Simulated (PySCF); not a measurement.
Isomers of C4H11FSSi2, mass 166.010 u with the commonest isotopes. Theory: PBE0/pcSseg-1 in PySCF (dipole) on a GFN2-xTB geometry, gas phase. One conformer each, none proved a minimum here; rigid rotors.

Task: Order these by rotational constant A, smallest first.
A. `[CH3:1][S:2]/[C:3](=[CH:4]\[CH2:5][SiH3:6])[SiH2:7][F:8]` with C1–S2–C3–C4 -154°, C3–C4–C5–Si6 -96°, S2–C3–Si7–F8 171°
B. `[F:1][Si@H:2]([S:3][CH2:4][SiH3:5])[CH:6]1[CH2:7][CH2:8]1` with F1–Si2–S3–C4 37°, Si2–S3–C4–Si5 82°, F1–Si2–C6–C7 -70°
C. `[F:1][C@@H:2]1[CH2:3][C@@H:4]([SiH3:5])[Si@H:6]([SH:7])[CH2:8]1` with C4–Si6–S7–H -60°, F1–C2–C3–C4 -67°, C2–C3–C4–Si5 -164°, C3–C4–Si6–S7 130°, C4–Si6–C8–C2 14°

Result: C (1256 MHz), A (1339 MHz), B (2567 MHz).

Task: Order these by radius of gyration √(Σ m r²/M), smallest first.
A. `[F:1][C@@H:2]1[CH2:3][C@@H:4]([SiH3:5])[Si@H:6]([SH:7])[CH2:8]1` with C4–Si6–S7–H -60°, F1–C2–C3–C4 -67°, C2–C3–C4–Si5 -164°, C3–C4–Si6–S7 130°, C4–Si6–C8–C2 14°
B. `[F:1][Si@H:2]([S:3][CH2:4][SiH3:5])[CH:6]1[CH2:7][CH2:8]1` with F1–Si2–S3–C4 37°, Si2–S3–C4–Si5 82°, F1–Si2–C6–C7 -70°
C. `[CH3:1][S:2]/[C:3](=[CH:4]\[CH2:5][SiH3:6])[SiH2:7][F:8]` with C1–S2–C3–C4 -154°, C3–C4–C5–Si6 -96°, S2–C3–Si7–F8 171°

Result: A (2.236 Å), C (2.458 Å), B (2.490 Å).

Task: Order these by out-of-plane moment Σ m c² = (Ia + Ib − Ic)/2, smallest first.
A. `[F:1][Si@H:2]([S:3][CH2:4][SiH3:5])[CH:6]1[CH2:7][CH2:8]1` with F1–Si2–S3–C4 37°, Si2–S3–C4–Si5 82°, F1–Si2–C6–C7 -70°
B. `[F:1][C@@H:2]1[CH2:3][C@@H:4]([SiH3:5])[Si@H:6]([SH:7])[CH2:8]1` with C4–Si6–S7–H -60°, F1–C2–C3–C4 -67°, C2–C3–C4–Si5 -164°, C3–C4–Si6–S7 130°, C4–Si6–C8–C2 14°
C. `[CH3:1][S:2]/[C:3](=[CH:4]\[CH2:5][SiH3:6])[SiH2:7][F:8]` with C1–S2–C3–C4 -154°, C3–C4–C5–Si6 -96°, S2–C3–Si7–F8 171°

Result: C (41.10 u·Å²), A (74.39 u·Å²), B (76.03 u·Å²).

| SMILES | point group | Ia (u·Å²) | Ib (u·Å²) | Ic (u·Å²) | κ | μa (D) | μb (D) | μc (D) |
| --- | --- | --- | --- | --- | --- | --- | --- | --- |
| CS/C(=C\C[SiH3])[SiH2]F | C1 | 377.30 | 666.67 | 961.77 | -0.43 | 0.73 | 1.58 | 0.51 |
| F[Si@H](SC[SiH3])C1CC1 | C1 | 196.91 | 906.78 | 954.90 | -0.97 | 0.79 | 0.16 | 0.51 |
| F[C@@H]1C[C@@H]([SiH3])[Si@H](S)C1 | C1 | 402.44 | 503.30 | 753.69 | 0.14 | 1.23 | 1.85 | 1.21 |

Cost: 3 timed runs behind this (PBE0/pcSseg-1 NMR shielding; inputs of 19 atoms) took 47 s to 1.7 min of wall time each, on one thread of various Arm Neoverse and Intel Xeon processors. The hosts were shared with other jobs, which can slow a run.
